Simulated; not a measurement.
`C=[C](C)[AlH2]` + `NC#C[SiH3]` → `[AlH2][NH]C#C[SiH3]` + `C=CC` at 400 K and 1 bar (ligand exchange at the Al–C bond).

Isolated molecules relaxed with PBE0-D4/def2-TZVP; ΔE leaves out vibrations. CCSD(T)/CBS adds triple-zeta CCSD(T) − MP2 to the extrapolated MP2 energy (def2 sets, frozen cores). Each species was taken in one conformer, which may not be the lowest.

| species | CCSD(T)/CBS energy (Eh) | H − E (kJ/mol) | S (J/(mol·K)) |
| --- | --- | --- | --- |
| `C=[C](C)[AlH2]` | -360.34570 | 248.0 | 355.0 |
| `NC#C[SiH3]` | -422.82576 | 189.4 | 362.5 |
| `[AlH2][NH]C#C[SiH3]` | -665.46726 | 208.1 | 417.7 |
| `C=CC` | -117.74610 | 229.7 | 285.2 |

H − E and S are ideal-gas, rigid-rotor, harmonic terms from PBE0-D4/def2-TZVP, for one conformer and one mirror image of each species. 1 Eh = 2625.50 kJ/mol, R = 8.31446 J/(mol·K).

Question: By hand: ΔE, ΔH, ΔS and ΔG.

Answer: ΔE = (-665.46726) + (-117.74610) − (-360.34570) − (-422.82576) = -0.04190 Eh = -110.0 kJ/mol. Δ(H − E) = 208.1 + 229.7 − 248.0 − 189.4 = 0.4, so ΔH = -109.6 kJ/mol. ΔS = 417.7 + 285.2 − 355.0 − 362.5 = -14.6 J/(mol·K). ΔG = -109.6 − 400 × (-14.6)/1000 = -103.8 kJ/mol.

Question: By hand: the equilibrium constant, and the temperature at which ΔG would vanish if ΔH and ΔS stayed fixed.

Answer: log₁₀ K = −ΔG/(RT ln 10) = 13.6. ΔG = 0 at ΔH/ΔS = 7507 K, far beyond where these terms or the molecules hold.

The number of gas molecules stays the same, so ΔS is small and ΔH decides. A doubt of 5 kJ/mol in ΔE shifts log₁₀ K by 0.7 here. Other conformers and mirror images would add mixing entropy, several J/(mol·K) or more a flexible species. Modes under 60 cm⁻¹, often nearly free rotors, make the harmonic entropy too high. These are equilibria of isolated gas molecules and say nothing of rates. Largest T1 diagnostic: 0.014 (customary marks: 0.02 for closed shells, 0.045 for open ones).

Wall-clock times of runs on species here (9 to 11 atoms): PBE0-D4/def2-TZVP relaxation (4 runs), 17 to 73 s each; PBE0-D4/def2-TZVP vibrational analysis (4 runs), 38 s to 2.5 min each. They ran on 2 to 4 threads of Arm Neoverse V1 or Arm Neoverse V2 (where recorded). Some hosts were shared, so the times are rough. The program was a development build.
